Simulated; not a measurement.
A set of 12 reactions (group exchange), with CCSD(T)/CBS values in kJ/mol:

```tsv
reaction	ΔE
`OBCCO` + `CC` → `CCCBO` + CH₃OH	11.3
`C[SiH2][Se]C` + `C/N=C\[Se]C` → `C[SiH2][Se][Se]C` + `C/C=N/C`	-63.4
`CCOC(=O)OC` + `C1CC1` → `COC(=O)C1CC1` + `CCO`	9.6
`N[SiH](F)F` + `N=CCS` → `N=C[SiH](N)F` + `FCS`	231.0
`C=CCO` + `[SH][SnH3]` → `O[CH2][SnH2][SH]` + `C=C`	-2.3
`FB(F)OP` + `[CH3][ZnH]` → `[CH3][Zn][PH2]` + `OB(F)F`	-88.8
`N=[C](Cl)[GeH3]` + `[OH][Ge]([OH])([OH])[SiH3]` → `[OH][Ge]([OH])([SiH3])[GeH3]` + `N=C(O)Cl`	35.1
`B[Se][SiH2]Cl` + `F[SiH3]` → `B[Se][SiH2]F` + `[SiH3]Cl`	-1.5
`C#C[SiH2][Te]C` + `C#CC(F)(F)F` → `C[Te]C(F)(F)F` + `C#C[SiH2]C#C`	31.5
`[CH3][GeH2][BH][AlH2]` + `CCC` → `CCC[BH][AlH2]` + `[CH3][GeH3]`	4.1
`CCOC(F)(F)F` + `CI` → `FC(F)(F)CI` + `CCO`	19.0
`[SiH3][NH][AlH][TeH]` + `C=O` → `O=C[TeH]` + `[AlH2][NH][SiH3]`	125.0
```

Program: an electronic-structure code. Geometries: PBE0-D4/def2-TZVP. ΔE: electronic, gas phase. CCSD(T)/CBS is the MP2 limit (def2-TZVPP, def2-QZVPP) plus CCSD(T) − MP2 in def2-TZVPP, frozen cores. This one scheme is used for every species. Double bonds are as drawn, so ΔE can hold a change between cis and trans. Functionals use def2-TZVPP. B3LYP here is the variant with VWN-RPA as its local correlation; programs differ in this. def2 core potentials past Kr. For Ge, I, Se, Sn, Te outer-core shells are correlated without core-valence functions, which leaves a few kJ/mol of doubt a bond. Scalar relativity is left out up to krypton. One conformer a species, not always the lowest.

Problem. Give the mean, mean absolute and largest difference (level minus CCSD(T)/CBS, kJ/mol) for: r2SCAN-D4, B3LYP-D4, ωB97X-V, B2PLYP, PBE, PBE0, B3LYP, MP2/def2-TZVPP, CCSD/def2-TZVPP, CCSD(T)/def2-TZVPP, HF/def2-QZVPP, HF/CBS(def2), MP2/CBS(def2), CCSD/CBS(def2). (Estimate.)

Solution. The calculation gave: 
| level | mean | mean absolute | largest |
| --- | --- | --- | --- |
| r2SCAN-D4 | -1.6 | 7.2 | -20.4 |
| B3LYP-D4 | -2.1 | 6.9 | -16.5 |
| ωB97X-V | 0.2 | 6.7 | -12.4 |
| B2PLYP | 0.4 | 5.0 | -12.8 |
| PBE | -5.3 | 9.2 | -29.1 |
| PBE0 | -1.9 | 7.9 | -25.7 |
| B3LYP | -1.5 | 8.2 | -21.1 |
| MP2/def2-TZVPP | 2.9 | 3.4 | 9.9 |
| CCSD/def2-TZVPP | 3.0 | 3.3 | 9.3 |
| CCSD(T)/def2-TZVPP | 1.9 | 3.1 | 6.2 |
| HF/def2-QZVPP | 8.2 | 11.7 | 26.2 |
| HF/CBS(def2) | 8.2 | 11.8 | 26.2 |
| MP2/CBS(def2) | 1.0 | 3.9 | 12.4 |
| CCSD/CBS(def2) | 1.1 | 1.8 | 4.7 |

The largest T1 diagnostic in the set is 0.016, for `O=C[TeH]` (customary mark 0.02).

CCSD(T)/CBS is a level of theory with its own doubt, and the functionals carry their triple-zeta basis error, so these figures describe this set and don't rank the functionals.

Wall times of runs on species here (4 to 15 atoms): PBE0-D4/def2-TZVPP single point (47 runs), 0.35 to 6 s each on 2 to 4 threads, plus one NVIDIA H100 GPU for 5 of the runs; wB97X-V/def2-TZVPP single point (47 runs), 0.95 to 15 s each on 2 to 4 threads, plus one NVIDIA H100 GPU for 5 of the runs; PBE0-D4/def2-TZVP relaxation (47 runs), 2.7 s to 1.8 min each on 2 to 4 threads, plus one NVIDIA H100 GPU for 6 of the runs; PBE0-D4/def2-TZVP vibrational analysis (35 runs), 4 s to 4.7 min each on 2 to 4 threads, plus one NVIDIA H100 GPU for 3 of the runs. They ran on various AMD EPYC, Arm Neoverse and Intel Xeon processors (where recorded). Some hosts and some GPUs were shared, so the times are rough. The program was a development build.
